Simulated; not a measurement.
Reactions of Cl₂H₄O₂Si₂, SMILES `O[SiH](Cl)[SiH](O)Cl`.

Isolated molecules relaxed with PBE0-D4/def2-TZVP; ΔE leaves out vibrations. CCSD(T)/CBS adds triple-zeta CCSD(T) − MP2 to the extrapolated MP2 energy (def2 sets, frozen cores). This one scheme is used for every species, atoms too. Open shells (•) are unrestricted, without spin–orbit coupling. Spin–orbit coupling would lower the free atoms: a little for Cl, O, Si. Bonds to Ge are less sure, by a few kJ/mol each and by 10 to 20 or more in all where they break to atoms, as the def2 sets lack core-valence functions. Scalar relativity is left out up to krypton. Each species was taken in one conformer, which may not be the lowest.

(1) Order these by ΔE at CCSD(T)/CBS, lowest first. (Estimate.)
A. `O[Si@@H](Cl)[Si@@H](O)Cl` + CH₄ → `C[Si@@H](O)[Si@H](O)Cl` + HCl
B. `O[Si@@H](Cl)[Si@@H](O)Cl` + CH₃OH → `CO[Si@@H](O)[Si@@H](O)Cl` + HCl
C. `O[Si@@H](Cl)[Si@@H](O)Cl` → Cl• + `O[SiH][SiH](O)Cl`•
D. `O[Si@@H](Cl)[Si@@H](O)Cl` → 2 `O[SiH]Cl`•
E. `O[Si@@H](Cl)[Si@@H](O)Cl` → 2 Cl• + 4 H• + 2 O• + 2 Si•
F. `O[Si@@H](Cl)[Si@@H](O)Cl` + `O[SiH2][NH][GeH2][OH]` → `O[SiH2]N[SiH](O)Cl` + `[OH][GeH2][SiH](O)Cl`
G. `O[Si@@H](Cl)[Si@@H](O)Cl` + H₂ → `O[SiH2][SiH](O)Cl` + HCl
H. `O[Si@@H](Cl)[Si@@H](O)Cl` + H–F → `O[Si@H](Cl)[Si@@H](O)F` + HCl

Largest T1 diagnostic: 0.014, for `O[SiH][SiH](O)Cl`•.

Answers

(1) F (-0.70 eV), H (-0.38 eV), B (+0.03 eV), G (+0.96 eV), A (+1.17 eV), D (+3.48 eV), C (+4.94 eV), E (+36.89 eV).

Wall-clock times of runs on species here (2 to 14 atoms): PBE0-D4/def2-TZVP vibrational analysis (8 runs), 0.15 s to 3.6 min each on 2 to 4 threads; PBE0-D4/def2-TZVP relaxation (15 runs), 0.15 to 96 s each on 2 to 4 threads, plus one NVIDIA H100 GPU for 6 of the runs. They ran on various AMD EPYC and Arm Neoverse processors (where recorded). Some hosts and some GPUs were shared, so the times are rough. The program was a development build.
